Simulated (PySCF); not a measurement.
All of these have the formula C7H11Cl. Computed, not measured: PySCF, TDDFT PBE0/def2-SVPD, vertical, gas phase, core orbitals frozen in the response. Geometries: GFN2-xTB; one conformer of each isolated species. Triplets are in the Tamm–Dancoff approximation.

A. `Cl[C@@H]1C[C@@H]2CC[C@H]1C2`
B. `C1CCC[C@H]2[C@H](Cl)[C@H]21`
C. `Cl[C@H]1CCCC(=C)C1`

Lowest singlet levels (six at most, fewer where fewer were computed) with oscillator strengths:

1. 170 nm (f 0.002); 168 nm (f 0.001); 162 nm (f 0.014); 161 nm (f 0.011); 152 nm (f 0.001); 149 nm (f 0.002); T1 6.67 eV
2. 187 nm (f 0.187); 176 nm (f 0.003); 176 nm (f 0.021); 172 nm (f 0.132); 165 nm (f 0.012); 163 nm (f 0.009); T1 4.37 eV
3. 190 nm (f 0.002); 178 nm (f 0.004); 170 nm (f 0.008); 167 nm (f 0.006); 162 nm (f 0.015); 160 nm (f 0.006); T1 5.98 eV

Question: Which spectrum belongs to which structure?

Answer: 1 = A, 2 = C, 3 = B.
- A: S1 at 7.28 eV, HOMO→LUMO+1 (49%), HOMO→LUMO (44%); Löwdin shares by element: HOMO chlorine 60%, carbon 24% or more (atoms not listed hold the other 15%); LUMO hydrogen 14% or more, chlorine 11%, carbon 10% or more (atoms not listed hold the other 64%); HOMO -8.08 and LUMO 0.50 eV.
- B: S1 at 6.53 eV, HOMO→LUMO (83%); Löwdin shares by element: HOMO chlorine 41%, carbon 41% or more (atoms not listed hold the other 18%); LUMO chlorine 25%, carbon 16% or more, hydrogen 6% or more (atoms not listed hold the other 53%); HOMO -7.45 and LUMO 0.47 eV.
- C: S1 at 6.62 eV, HOMO→LUMO (82%), HOMO→LUMO+1 (8%); Löwdin shares by element: HOMO carbon 77% or more (atoms not listed hold the other 23%); LUMO carbon 48% or more, chlorine 12% (atoms not listed hold the other 40%); HOMO -7.40 and LUMO -0.10 eV.
B and C have S1 within 0.10 eV of each other; their strongest listed levels stand at 7.64 eV (f 0.015) and 6.62 eV (f 0.187).

Without π bonds the low states may be Rydberg-like; a valence basis with one diffuse set may place them up to an eV too high.

Cost: 3 timed runs behind this (TDDFT PBE0/def2-SVPD; inputs of 19 atoms) took 43 to 88 s of wall time each, on one thread of various AMD EPYC and Arm Neoverse processors. The hosts were shared with other jobs.
